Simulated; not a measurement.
Values are calculated unless marked as measured or tabulated.
Yb4+, configuration [Kr] 4d10 4f12 5s1 5p6 6p1 (not the ground configuration).

Code: a radial shooting solver on a logarithmic mesh with Libxc functionals. Model: Dirac Kohn-Sham, PBE, spin-unpolarised, spherical densities, point nucleus; open shells fill j = l - 1/2 first.

Energy parts (hartree):
| part | energy |
|---|---|
| total | -14069.7852 |
| kinetic | 15634.9748 |
| electron-nucleus | -34791.3303 |
| Hartree | 5378.7746 |
| exchange-correlation | -292.2043 |

Orbitals (lengths in bohr, moments of r in powers of bohr; <r^-3> diverges for s and p1/2; r(max) is where P^2 peaks; r(90%) holds 90 % of the orbital's charge):
| orbital | occ. | eigenvalue (hartree) | <r^-3> | r(90%) | r(max) |
|---|---|---|---|---|---|
| 1s1/2 | 2 | -2250.285 | - | 0.0357 | 0.01236 |
| 2s1/2 | 2 | -383.0136 | - | 0.129 | 0.07076 |
| 2p1/2 | 2 | -365.3877 | - | 0.114 | 0.05296 |
| 2p3/2 | 4 | -326.9097 | 13470 | 0.124 | 0.05939 |
| 3s1/2 | 2 | -88.22235 | - | 0.318 | 0.1997 |
| 3p1/2 | 2 | -80.45480 | - | 0.310 | 0.1875 |
| 3p3/2 | 4 | -72.28883 | 2975 | 0.329 | 0.2008 |
| 3d3/2 | 4 | -59.08752 | 509.2 | 0.302 | 0.1581 |
| 3d5/2 | 6 | -57.30407 | 441.2 | 0.307 | 0.1618 |
| 4s1/2 | 2 | -19.29305 | - | 0.700 | 0.4553 |
| 4p1/2 | 2 | -16.14873 | - | 0.720 | 0.4566 |
| 4p3/2 | 4 | -14.29056 | 677.5 | 0.766 | 0.4848 |
| 4d3/2 | 4 | -9.11913 | 100.2 | 0.826 | 0.4852 |
| 4d5/2 | 6 | -8.77870 | 85.26 | 0.843 | 0.4942 |
| 4f5/2 | 6 | -2.44778 | 14.22 | 1.14 | 0.4741 |
| 4f7/2 | 6 | -2.39289 | 13.61 | 1.16 | 0.4790 |
| 5s1/2 | 1 | -4.07819 | - | 1.64 | 1.046 |
| 5p1/2 | 2 | -3.15475 | - | 1.82 | 1.124 |
| 5p3/2 | 4 | -2.87353 | 102.1 | 1.94 | 1.199 |
| 5d3/2 | 0 | -1.61873 | 9.569 | 2.58 | 1.480 |
| 5d5/2 | 0 | -1.58670 | 8.136 | 2.63 | 1.510 |
| 5f5/2 | 0 | -0.68647 | 0.5392 | 4.92 | 2.952 |
| 5f7/2 | 0 | -0.68444 | 0.5343 | 4.94 | 2.968 |
| 6s1/2 | 0 | -1.37765 | - | 3.64 | 2.420 |
| 6p1/2 | 1 | -1.12919 | - | 4.11 | 2.730 |
| 6p3/2 | 0 | -1.07253 | 21.08 | 4.30 | 2.878 |
| 7p1/2 | 0 | -0.58635 | - | 7.24 | 5.262 |

The highest occupied level is 6p1/2 at -30.727 eV. The configuration is held as typed, so some empty levels lie below it. Summed over all electrons, <r^2> = 36.60 bohr^2, which gives a Langevin (diamagnetic) susceptibility term of -29 x 10^-6 cm^3/mol. The density falls to 0.001 e/bohr^3 at r = 3.96 bohr.

Timing: the run behind this took 0.2 s (wall time) on one thread (processor not recorded).
